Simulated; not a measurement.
The numbers below are computed, except where a source is named.
The iron ion Fe4+, configuration [Ar] 3d4. Code: a radial shooting solver on a logarithmic mesh with Libxc functionals. Model: scalar-relativistic Kohn-Sham, r2SCAN, spin-unpolarised, spherical densities, finite nucleus; meta-GGA in the generalised Kohn-Sham scheme; Fermi nuclear charge, rms radius 3.7377 fm.

Local quantities along the radius. ELF = 1/(1 + alpha^2) is the electron localisation function; alpha = (tau - tau_W)/tau_unif compares the Pauli kinetic energy density with that of the uniform gas; -r V(r) is the screened charge that the Kohn-Sham potential presents (atomic units); r v_xc is r times the local exchange-correlation potential (hartree bohr, multiplicative part alone); s = |grad rho|/(2 (3 pi^2)^(1/3) rho^(4/3)) is the reduced gradient. tau is taken from the large components.

| r (bohr) | ELF | alpha | -r V(r) | r v_xc | s |
|---|---|---|---|---|---|
| 0.002461 | 1.000 | 0.01633 | 25.82 | -0.09884 | 0.4754 |
| 0.002753 | 1.000 | 0.01649 | 25.79 | -0.1058 | 0.4673 |
| 0.003104 | 1.000 | 0.01673 | 25.76 | -0.1142 | 0.4600 |
| 0.0035 | 1.000 | 0.01705 | 25.72 | -0.1236 | 0.4542 |
| 0.003946 | 1.000 | 0.01745 | 25.68 | -0.1340 | 0.4497 |
| 0.004413 | 1.000 | 0.01792 | 25.64 | -0.1448 | 0.4467 |
| 0.004976 | 1.000 | 0.01854 | 25.59 | -0.1576 | 0.4447 |
| 0.00561 | 1.000 | 0.01930 | 25.53 | -0.1717 | 0.4439 |
| 0.006326 | 1.000 | 0.02022 | 25.47 | -0.1873 | 0.4443 |
| 0.007132 | 1.000 | 0.02134 | 25.39 | -0.2044 | 0.4460 |
| 0.007978 | 0.999 | 0.02261 | 25.32 | -0.2218 | 0.4487 |
| 0.008995 | 0.999 | 0.02426 | 25.23 | -0.2420 | 0.4530 |
| 0.01014 | 0.999 | 0.02629 | 25.12 | -0.2639 | 0.4586 |
| 0.01143 | 0.999 | 0.02881 | 25.00 | -0.2875 | 0.4658 |
| 0.01279 | 0.999 | 0.03173 | 24.88 | -0.3111 | 0.4741 |
| 0.01442 | 0.999 | 0.03565 | 24.74 | -0.3379 | 0.4848 |
| 0.01626 | 0.998 | 0.04068 | 24.58 | -0.3662 | 0.4976 |
| 0.01833 | 0.998 | 0.04721 | 24.40 | -0.3960 | 0.5128 |
| 0.02067 | 0.997 | 0.05585 | 24.20 | -0.4269 | 0.5307 |
| 0.02312 | 0.996 | 0.06658 | 23.99 | -0.4567 | 0.5500 |
| 0.02607 | 0.993 | 0.08221 | 23.75 | -0.4894 | 0.5740 |
| 0.02939 | 0.989 | 0.1041 | 23.48 | -0.5229 | 0.6015 |
| 0.03314 | 0.982 | 0.1354 | 23.19 | -0.5573 | 0.6327 |
| 0.03706 | 0.969 | 0.1776 | 22.90 | -0.5905 | 0.6648 |
| 0.04179 | 0.944 | 0.2439 | 22.56 | -0.6266 | 0.7014 |
| 0.04712 | 0.894 | 0.3434 | 22.18 | -0.6585 | 0.7377 |
| 0.05312 | 0.805 | 0.4921 | 21.76 | -0.6693 | 0.7683 |
| 0.0599 | 0.667 | 0.7070 | 21.26 | -0.6301 | 0.7841 |
| 0.067 | 0.514 | 0.9725 | 20.72 | -0.5592 | 0.7735 |
| 0.07554 | 0.374 | 1.293 | 20.17 | -0.5366 | 0.7218 |
| 0.08517 | 0.295 | 1.548 | 19.64 | -0.5804 | 0.6242 |
| 0.09603 | 0.279 | 1.606 | 19.11 | -0.6625 | 0.4991 |
| 0.1074 | 0.321 | 1.453 | 18.53 | -0.6865 | 0.3911 |
| 0.1211 | 0.424 | 1.166 | 17.91 | -0.7504 | 0.3155 |
| 0.1365 | 0.562 | 0.8832 | 17.30 | -0.8721 | 0.2925 |
| 0.154 | 0.688 | 0.6730 | 16.62 | -0.9490 | 0.3131 |
| 0.1736 | 0.774 | 0.5400 | 15.89 | -0.9884 | 0.3636 |
| 0.1942 | 0.817 | 0.4733 | 15.18 | -1.010 | 0.4296 |
| 0.2189 | 0.828 | 0.4554 | 14.44 | -1.043 | 0.5166 |
| 0.2468 | 0.799 | 0.5018 | 13.69 | -1.060 | 0.6182 |
| 0.2783 | 0.701 | 0.6534 | 12.90 | -1.021 | 0.7268 |
| 0.3113 | 0.515 | 0.9708 | 12.04 | -0.8450 | 0.8100 |
| 0.3509 | 0.283 | 1.591 | 11.18 | -0.7198 | 0.8163 |
| 0.3957 | 0.167 | 2.236 | 10.47 | -0.7543 | 0.6618 |
| 0.4461 | 0.173 | 2.183 | 9.791 | -0.8369 | 0.4077 |
| 0.503 | 0.305 | 1.508 | 9.085 | -0.8987 | 0.2347 |
| 0.5626 | 0.517 | 0.9668 | 8.588 | -1.115 | 0.2137 |
| 0.6344 | 0.694 | 0.6633 | 7.958 | -1.218 | 0.2779 |
| 0.7153 | 0.777 | 0.5361 | 7.292 | -1.226 | 0.3780 |
| 0.8064 | 0.799 | 0.5021 | 6.709 | -1.228 | 0.4944 |
| 0.902 | 0.784 | 0.5255 | 6.261 | -1.228 | 0.6204 |
| 1.017 | 0.731 | 0.6071 | 5.839 | -1.177 | 0.7832 |
| 1.147 | 0.630 | 0.7658 | 5.468 | -1.069 | 0.9896 |
| 1.293 | 0.477 | 1.048 | 5.082 | -0.8579 | 1.262 |
| 1.458 | 0.294 | 1.548 | 4.729 | -0.6114 | 1.631 |
| 1.63 | 0.152 | 2.366 | 4.510 | -0.4505 | 2.103 |
| 1.838 | 0.061 | 3.926 | 4.447 | -0.4205 | 2.813 |
| 2.073 | 0.021 | 6.767 | 4.381 | -0.3697 | 3.858 |
| 2.337 | 0.007 | 12.08 | 4.301 | -0.2972 | 5.470 |
| 2.614 | 0.002 | 21.58 | 4.229 | -0.2279 | 7.871 |
| 2.947 | 0.001 | 42.74 | 4.160 | -0.1599 | 12.22 |
| 3.323 | 0.000 | 92.59 | 4.103 | -0.1028 | 20.14 |

On this mesh the ELF has minima near r = 0.096, 0.40 bohr, which separate the shells, and maxima near 0.22 (0.83), 0.81 (0.80).

Self-consistent cycle (total energy in hartree, residual of the potential): 1: -1263.886359, 7e+00; 2: -1267.028481, 4e+00; 3: -1268.506812, 4e-01; 4: -1268.517278, 2e-01; 5: -1268.525326, 6e-03; 6: -1268.525316, 1e-03; 7: -1268.525320, 4e-04; 8: -1268.525320, 5e-05; 9: -1268.525320, 3e-05; 10: -1268.525320, 1e-05; 11: -1268.525320, 1e-06.

The calculation behind this needed 0.09 s of wall time on one thread of Arm Neoverse N1. The host was shared with other jobs, which can slow a run.
